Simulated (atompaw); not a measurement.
# curium (Cm) PAW (atompaw): all-electron and pseudo phase curves

```json
{
  "Element": "curium",
  "Generator": "atompaw 4.2.0.5",
  "Type": "PAW",
  "Functional": "PBE",
  "Relativity": "scalar-relativistic",
  "Frozen core": "[Xe] 4f14 5d10",
  "Valence charge": "18",
  "Reference configuration": "5f7 6s2 6p6 6d1 7s2 7p0",
  "Partial waves": "6s (bound): rc 1.65 bohr; 7s (bound): rc 2.70 bohr; 6p (bound): rc 2.35 bohr; 7p (bound, empty): rc 2.55 bohr; 6d (bound): rc 2.90 bohr; 6d channel at 0.65 Ry: rc 2.90 bohr; 5f (bound): rc 2.90 bohr; 5f channel at 4.65 Ry: rc 2.90 bohr",
  "Local potential": "bessel scheme, radius 2.15 bohr",
  "Core correction": "smooth core density matched at 2.65 bohr",
  "Augmentation charge": "sinc compensation charge, radius 2.20 bohr; PAW radius 2.90 bohr; waves and projectors: custom polynom2 7 10 vanderbiltortho"
}
```

The phase is arctan(r·u′/u) with u = r·R(r), unwrapped; energies in Ry, scanned from -6 to 5 Ry. A pole is an energy at which the radial function vanishes at the test radius. The pseudo phase is shifted by a multiple of π to meet the all-electron one at the reference energy, and phase errors are pseudo minus all-electron; the curves can meet again beyond the range given. Levels narrower than the energy grid can be missing from the lists of poles.

| channel | radius (bohr) | reference energy (Ry) | poles, all-electron | poles, pseudo | unbroken range about the reference energy with phases within 0.05 rad | phase error 1 Ry above the reference energy (rad) |
| --- | --- | --- | --- | --- | --- | --- |
| s | 2.92 | -0.33 | -4.08, 2.37 | -4.08, 2.27 | below 3.8 | -0.004 |
| p | 2.92 | -0.08 | -1.70, 4.33 | -1.70, 3.07 | below 1.0 | -0.040 |
| d | 2.92 | -0.15 | 0.87 | 0.87 | below 3.1 | +0.000 |
| f | 2.92 | -0.50 | -0.43, 4.02 | -0.38, 4.28 | -0.5 to -0.5 | +0.273 |

Phases in the s channel:

```
E (Ry)  all-electron  pseudo
 -6.00         1.413   1.413
 -5.76         1.409   1.408
 -5.52         1.403   1.403
 -5.28         1.397   1.397
 -5.04         1.389   1.389
 -4.80         1.378   1.377
 -4.56         1.359   1.359
 -4.32         1.300   1.300
 -4.08        -1.573  -1.573
 -3.84        -1.721  -1.721
 -3.60        -1.748  -1.749
 -3.36        -1.765  -1.766
 -3.12        -1.780  -1.780
 -2.88        -1.795  -1.795
 -2.64        -1.810  -1.811
 -2.40        -1.828  -1.829
 -2.16        -1.850  -1.850
 -1.92        -1.875  -1.876
 -1.68        -1.907  -1.908
 -1.44        -1.949  -1.950
 -1.20        -2.007  -2.007
 -0.96        -2.090  -2.091
 -0.72        -2.221  -2.222
 -0.48        -2.447  -2.447
 -0.24        -2.855  -2.855
  0.00        -3.452  -3.453
  0.24        -3.945  -3.947
  0.48        -4.226  -4.229
  0.72        -4.385  -4.389
  0.96        -4.484  -4.488
  1.20        -4.551  -4.555
  1.44        -4.599  -4.604
  1.68        -4.637  -4.643
  1.92        -4.667  -4.674
  2.16        -4.692  -4.701
  2.40        -4.715  -4.726
  2.64        -4.735  -4.748
  2.88        -4.754  -4.771
  3.12        -4.772  -4.794
  3.36        -4.791  -4.819
  3.60        -4.810  -4.849
  3.84        -4.830  -4.886
  4.08        -4.852  -4.937
  4.32        -4.878  -5.017
  4.56        -4.909  -5.171
  4.80        -4.947  -5.578
```

Run time: the atompaw run behind this took 14 s of wall time on one thread (processor not recorded).
